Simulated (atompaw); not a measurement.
PBE PAW (atompaw) dataset for scandium (Sc), scalar-relativistic all-electron reference.

atompaw 4.2.0.5 input, output lines left out:

```
Sc 21
GGA-PBE scalarrelativistic loggrid 1500 logderivrange -5 5 251
4 4 3 0 0 0
4 0 1.5
4 1 0
3 2 1
0 0 0
c
c
c
v
c
v
v
v
2
2.75 2.70 2.45 2.65
y
0.55
n
n
y
1.15
n
custom polynom gramschmidtortho sinc
bessel
2.75
2.75
1.55
2.75
2.75
1.50
```

All-electron outer shells of the reference configuration (PBE, scalar-relativistic, ld1.x):

```csv
shell,level (eV),outermost node (bohr),outermost maximum (bohr)
3s,-58.35,0.42,0.92
3p,-36.94,0.39,0.97
4s,-6.87,1.32,3.02
3d,-6.44,–,1.10
4p,-3.80,1.48,3.74
```

What the tests gave:

| Item | Value |
| --- | --- |
| Cutoffs needed | 30 Ry and 55 Ry (the cutoffs (Ry, on a coarse ladder) from which the occupation-weighted sum of valence levels, in a spherical-Bessel basis at the reference potential, stays within 10 and 1 mRy of its value at 400 Ry) |
| Ghost test | no extra level below or beside the all-electron valence levels (s, p, d, f tested) (spherical-Bessel basis up to 400 Ry, 20 bohr box) |
| Lowest eigenvalue of the overlap operator | 0.36 (s channel) |
| Overlap eigenvalues printed by atompaw (projector basis) | 0.0212, 0.646, 3.03, 7.91, 14.9, 228 |
| Share of each valence orbital outside the PAW sphere | 4s 71 %, 3p 1 %, 4p 87 %, 3d 15 % |

Generation and tests took about 3.2 s on one core of a shared server CPU.
